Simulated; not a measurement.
Isoelectronic series with 15 electrons, each ion in its NIST ground configuration. Calculated with a radial shooting solver on a logarithmic mesh with Libxc functionals: scalar-relativistic Kohn-Sham, r2SCAN, spin-polarised, spherical densities, finite nucleus; open shells are filled with parallel spins first (spin-orbit coupling, left out, can overturn this in heavy ions); meta-GGA in the generalised Kohn-Sham scheme; Fermi nuclear charge, rms radius of each element as measured or else 0.836 A^(1/3) + 0.57 fm. Total energies (hartree) and mean radii <r> (bohr) (* marks an orbital that is empty in some or all of the ions):

ion    configuration  E (hartree)  3p down*   3p up  3s down   3s up  2p down
Ba41+   [Ne] 3s2 3p3   -6638.6663    0.2566  0.2559   0.2642  0.2633  0.09467
Pm46+   [Ne] 3s2 3p3   -8007.8308    0.2311  0.2305   0.2375  0.2368  0.08576
Dy51+   [Ne] 3s2 3p3   -9524.7580    0.2099  0.2095   0.2151  0.2146  0.07827
Lu56+   [Ne] 3s2 3p3  -11197.2300    0.1921  0.1917   0.1961  0.1956  0.07187
Os61+   [Ne] 3s2 3p3  -13034.4699    0.1768  0.1765   0.1796  0.1792  0.06633
Tl66+   [Ne] 3s2 3p3  -15047.3601    0.1636  0.1633   0.1651  0.1648  0.06149
Rn71+   [Ne] 3s2 3p3  -17248.6894    0.1520  0.1518   0.1523  0.1521  0.05721
Pa76+   [Ne] 3s2 3p3  -19655.1628    0.1417  0.1416   0.1408  0.1406  0.05340
Cm81+   [Ne] 3s2 3p3  -22285.4294    0.1326  0.1324   0.1304  0.1303  0.04999
Md86+   [Ne] 3s2 3p3  -25164.2071    0.1244  0.1243   0.1208  0.1208  0.04690
Sg91+   [Ne] 3s2 3p3  -28321.7448    0.1169  0.1169   0.1120  0.1120  0.04410

Run times: 11 timed runs behind this took 0.07 to 0.09 s of wall time each (median 0.08 s), on one thread (processor not recorded).
